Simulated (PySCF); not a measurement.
## Bonding in `[O-]C1=COC(F)(F)C=C1`

C5H3F2O2 (charge -1).
SMILES with atom numbers: `[O-:1][C:2]1=[CH:3][O:4][C:5]([F:6])([F:7])[CH:8]=[CH:9]1` (hydrogens: H10 on C3; H11 on C8; H12 on C9)

Cartesian coordinates in Å at the GFN2-xTB level; atoms count from 1:
```
atom  x, y, z in Å
O1     2.7774    0.3089    0.2606
C2     1.5446    0.0701    0.1301
C3     0.9861   -1.1673   -0.0836
O4    -0.4050   -1.4255   -0.2315
C5    -1.2649   -0.4294   -0.1628
F6    -2.2635   -0.7527    0.7999
F7    -2.0921   -0.4584   -1.3225
C8    -0.7648    0.9329    0.0661
C9     0.5485    1.1523    0.2000
H10    1.5332   -2.0889   -0.1643
H11   -1.5210    1.7033    0.1134
H12    0.9225    2.1540    0.3686
```

Bond orders from the PBE0/pcSseg-1 density (PySCF). Isolated species at its GFN2-xTB geometry, gas phase. The pcSseg-1 basis has no diffuse functions, a weakness for an anion.

Task: How far do the computed orders between heavy atoms stray from the drawn ones?

Result: The largest departure is 0.639, at O1–C2 (drawn single, 1.639). Drawn single, order above 1.12: O1–C2 (1.639) and O4–C5 (1.154). Drawn single, order below 0.88: C3–O4 (0.826), C5–F6 (0.867) and C5–F7 (0.867). Drawn double or triple, more than 0.30 short of the drawn order: C2–C3 (1.462) and C8–C9 (1.691). The SMILES, with its formal charges, is one Lewis structure only.

Task: Set the Mayer orders of the bonds beside their lengths.

Result: 
```csv
bond,drawn as,length (Å),Mayer order
O1–C2,single,1.262,1.639
C2–C3,double,1.374,1.462
C3–O4,single,1.423,0.826
O4–C5,single,1.318,1.154
C5–F6,single,1.424,0.867
C5–F7,single,1.425,0.867
C5–C8,single,1.469,1.089
C8–C9,double,1.338,1.691
C9–C2,single,1.472,1.046
C3–H10,single,1.075,0.968
C8–H11,single,1.081,0.948
C9–H12,single,1.082,0.962
```

By pair of heavy elements: C–O: lowest C3–O4 (0.826, 1.423 Å), highest O1–C2 (1.639, 1.262 Å). C–C: lowest C9–C2 (1.046, 1.472 Å), highest C8–C9 (1.691, 1.338 Å). C–F: all 2 within 0.02 of one another (0.867 to 0.867).

Task: Sum the orders of all bonds at each heavy atom with more than one neighbour and set the sums beside the valence in the SMILES.

Result: C2 4.147 (drawn 4), C3 3.256 (drawn 4), O4 1.980 (drawn 2), C5 3.977 (drawn 4), C8 3.728 (drawn 4), C9 3.699 (drawn 4). Orders between atoms that aren't bonded are not in these sums.

Mayer orders depend on the basis set.

Run time: the PBE0/pcSseg-1 NMR shielding run behind this (12 atoms in its input) took 2 min (wall time) on one thread of Intel Xeon at 2.5 GHz, with a peak memory of 0.82 GiB. The host was shared with other jobs.
